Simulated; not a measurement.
Reactions of `F[SiH](F)[NH][GeH3]`.

Computed with an electronic-structure code on PBE0-D4/def2-TZVP structures; ΔE is electronic, products minus reactants. CCSD(T)/CBS adds triple-zeta CCSD(T) − MP2 to the extrapolated MP2 energy (def2 sets, frozen cores). This one scheme is used for every species. DFT in def2-TZVPP. For Ge outer-core shells are correlated without core-valence functions, which leaves a few kJ/mol of doubt a bond. Scalar relativity is left out up to krypton. Each species was taken in one conformer, which may not be the lowest.

| reaction | PBE0-D4 (eV) | ωB97M-V (eV) | CCSD/CBS(def2) (eV) | ωB97X-V (eV) | CCSD(T)/CBS(def2) (eV) |
| --- | --- | --- | --- | --- | --- |
| `F[SiH](F)[NH][GeH3]` + HCl → `F[SiH](F)Cl` + `[NH2][GeH3]` | -0.18 | -0.16 | -0.12 | -0.16 | -0.13 |
| `F[SiH](F)[NH][GeH3]` + `CBF` → `FB[CH2][GeH3]` + `N[SiH](F)F` | 0.10 | 0.13 | 0.13 | 0.16 | 0.12 |
| `F[SiH](F)[NH][GeH3]` + `NCS` → `SC[NH][GeH3]` + `N[SiH](F)F` | -0.03 | -0.01 | 0.00 | 0.00 | -0.01 |
| `F[SiH](F)[NH][GeH3]` + `N[SiH2]F` → `F[SiH2]N[SiH](F)F` + `[NH2][GeH3]` | 0.10 | 0.11 | 0.11 | 0.11 | 0.11 |
| `F[SiH](F)[NH][GeH3]` + `N[SiH](Cl)Cl` → `F[SiH](F)N[SiH](Cl)Cl` + `[NH2][GeH3]` | 0.10 | 0.11 | 0.12 | 0.11 | 0.11 |
| `F[SiH](F)[NH][GeH3]` + `CC(=O)O` → `CC(=O)O[SiH](F)F` + `[NH2][GeH3]` | -0.07 | -0.10 | -0.12 | -0.10 | -0.12 |
| `F[SiH](F)[NH][GeH3]` + `OCS` → `OC[S][GeH3]` + `N[SiH](F)F` | -0.49 | -0.42 | -0.39 | -0.39 | -0.41 |
| `F[SiH](F)[NH][GeH3]` + `C=C=CC` → `C=C=C[CH2][GeH3]` + `N[SiH](F)F` | 0.23 | 0.27 | 0.26 | 0.29 | 0.25 |
| `F[SiH](F)[NH][GeH3]` + `[CH3][AlH][OH]` → `[CH3][AlH][O][SiH](F)F` + `[NH2][GeH3]` | -0.61 | -0.62 | -0.66 | -0.63 | -0.64 |
| `F[SiH](F)[NH][GeH3]` + `F[SiH]1CN1` → `F[SiH]1C[N]1[GeH3]` + `N[SiH](F)F` | -0.15 | -0.14 | -0.15 | -0.14 | -0.15 |

Largest T1 diagnostic: 0.015, for `CC(=O)O`.

Wall-clock times of runs on species here (2 to 13 atoms): PBE0-D4/def2-TZVPP single point (23 runs), 0.2 to 3.9 s each on 2 to 4 threads, plus one NVIDIA H100 GPU for 3 of the runs; PBE0-D4/def2-TZVP vibrational analysis (16 runs), 1.5 s to 2.6 min each on 2 to 4 threads, plus one NVIDIA H100 GPU for one of the runs. They ran on various AMD EPYC, Arm Neoverse and Intel Xeon processors (where recorded). Some hosts and some GPUs were shared with other jobs. The program was a development build.
